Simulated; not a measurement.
Values are calculated unless marked as measured or tabulated.
Species: Fl. Configuration: [Rn] 5f14 6d10 7s2 7p2 (a chosen configuration; the ground configuration is not known).

Code: a radial shooting solver on a logarithmic mesh with Libxc functionals. Model: Dirac Kohn-Sham, PBE, spin-unpolarised, spherical densities, finite nucleus; open shells fill j = l - 1/2 first; Fermi nuclear charge, rms radius 6.1 fm (estimated from 0.836 A^(1/3) + 0.57 fm).

Energy parts (eV):
| part | energy |
|---|---|
| total | -1353664.04 |
| kinetic | 1973328.11 |
| electron-nucleus | -3786734.91 |
| Hartree | 479598.31 |
| exchange-correlation | -19855.54 |

Orbitals (lengths in bohr, moments of r in powers of bohr; r(max) is where P^2 peaks; r(90%) holds 90 % of the orbital's charge):
| orbital | occ. | eigenvalue (eV) | r(90%) | r(max) | small-component weight |
|---|---|---|---|---|---|
| 1s1/2 | 2 | -200917.2 | 0.0182 | 0.005021 | 2.15e-01 |
| 2s1/2 | 2 | -41181.59 | 0.0631 | 0.03342 | 5.35e-02 |
| 2p1/2 | 2 | -40230.38 | 0.0528 | 0.02144 | 5.44e-02 |
| 2p3/2 | 4 | -28217.14 | 0.0713 | 0.03385 | 4.04e-02 |
| 3s1/2 | 2 | -11077.88 | 0.154 | 0.09661 | 1.88e-02 |
| 3p1/2 | 2 | -10589.71 | 0.146 | 0.08752 | 1.90e-02 |
| 3p3/2 | 4 | -7676.596 | 0.180 | 0.1115 | 1.48e-02 |
| 3d3/2 | 4 | -6890.052 | 0.159 | 0.08411 | 1.47e-02 |
| 3d5/2 | 6 | -6404.213 | 0.167 | 0.08990 | 1.39e-02 |
| 4s1/2 | 2 | -3190.561 | 0.319 | 0.2142 | 7.37e-03 |
| 4p1/2 | 2 | -2946.373 | 0.316 | 0.2081 | 7.32e-03 |
| 4p3/2 | 4 | -2111.700 | 0.377 | 0.2518 | 5.71e-03 |
| 4d3/2 | 4 | -1727.626 | 0.373 | 0.2377 | 5.48e-03 |
| 4d5/2 | 6 | -1595.580 | 0.389 | 0.2488 | 5.15e-03 |
| 4f5/2 | 6 | -1092.261 | 0.370 | 0.2028 | 4.80e-03 |
| 4f7/2 | 8 | -1053.188 | 0.377 | 0.2075 | 4.66e-03 |
| 5s1/2 | 2 | -840.6288 | 0.616 | 0.4259 | 2.82e-03 |
| 5p1/2 | 2 | -729.6770 | 0.629 | 0.4287 | 2.72e-03 |
| 5p3/2 | 4 | -487.8353 | 0.750 | 0.5100 | 2.06e-03 |
| 5d3/2 | 4 | -325.1310 | 0.804 | 0.5255 | 1.82e-03 |
| 5d5/2 | 6 | -291.3296 | 0.840 | 0.5480 | 1.69e-03 |
| 5f5/2 | 6 | -98.3777 | 0.999 | 0.5840 | 1.26e-03 |
| 5f7/2 | 8 | -91.0080 | 1.02 | 0.5960 | 1.21e-03 |
| 6s1/2 | 2 | -157.9405 | 1.24 | 0.8380 | 8.64e-04 |
| 6p1/2 | 2 | -116.8088 | 1.33 | 0.8756 | 7.69e-04 |
| 6p3/2 | 4 | -64.2848 | 1.66 | 1.067 | 5.08e-04 |
| 6d3/2 | 4 | -17.0456 | 2.23 | 1.258 | 3.08e-04 |
| 6d5/2 | 6 | -12.7866 | 2.43 | 1.335 | 2.64e-04 |
| 7s1/2 | 2 | -13.1880 | 3.23 | 1.907 | 1.38e-04 |
| 7p1/2 | 2 | -4.9199 | 4.30 | 2.250 | 8.13e-05 |
| 7p3/2 | 0 | -1.4051 | 6.97 | 3.280 | 2.91e-05 |

The highest occupied level is 7p1/2 at -4.920 eV. The density falls to 0.001 e/bohr^3 at r = 4.46 bohr. The electron density at the nucleus is 4.196e+07 e/bohr^3.

Run time: the calculation behind this needed 0.17 s (wall time) on one thread (processor not recorded).
